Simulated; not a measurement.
Results of a calculation; reference values are marked as such.
The dubnium ion Db7+, configuration [Hg] 5f12 6p5.5 6d0.5 (fractional occupations, a model configuration). Code: a radial shooting solver on a logarithmic mesh with Libxc functionals. Model: Dirac Kohn-Sham, PBE, spin-unpolarised, spherical densities, finite nucleus; open shells are shared between the two j in proportion to 2j + 1; Fermi nuclear charge, rms radius 5.96 fm (estimated from 0.836 A^(1/3) + 0.57 fm).

Normalised radial functions P(r) = r R(r) (large component), r in bohr:

```
   r/bohr * 6s1/2, o 5f7/2, + 7p1/2 (the largest magnitude, 1.19, reaches the edge; | marks zero, & curves that meet)
 0.001199                             &  *
 0.001625                             &  *
 0.002202                             o+  *
 0.002984                             o+  *
 0.004044                             o+  *
 0.005525                             o+  *
 0.007488                             o +*
  0.01015                             o*+
  0.01375                            *o  +
  0.01864                         *   o  +
  0.02526                        *    o +
  0.03451                        *    |&
  0.04677                            &|o
  0.06339                          +  |  o*
  0.08591                          +  |     o *
   0.1164                            +|   *     o
   0.1591                      *      |   +         o
   0.2156                   *         |    +        o
   0.2922                            +|*     o
    0.396                     o+      |              *
   0.5366       o                  +  |       *
   0.7331  o           *              |      +
   0.9936  *    o                     |         +
    1.347         *      o            +
    1.825               +     *  o    |
    2.473           +               *o|
    3.379                   +         &
    4.579                           + &
    6.206                             &
```

6s1/2: eigenvalue -176.13 eV, 5 radial nodes at r = 0.0118, 0.0507, 0.131, 0.286, 0.601 bohr, <r> = 1.08 bohr, 90 % of the charge inside 1.51 bohr. 5f7/2: eigenvalue -117.94 eV, 1 radial node at r = 0.340 bohr, <r> = 0.857 bohr, 90 % of the charge inside 1.31 bohr. 7p1/2 (empty): eigenvalue -62.622 eV, 5 radial nodes at r = 0.0409, 0.123, 0.281, 0.598, 1.34 bohr, <r> = 2.37 bohr, 90 % of the charge inside 3.28 bohr.

Run time: the run behind this took 0.28 s of wall time on one thread of Arm Neoverse N1. The host was shared with other jobs.
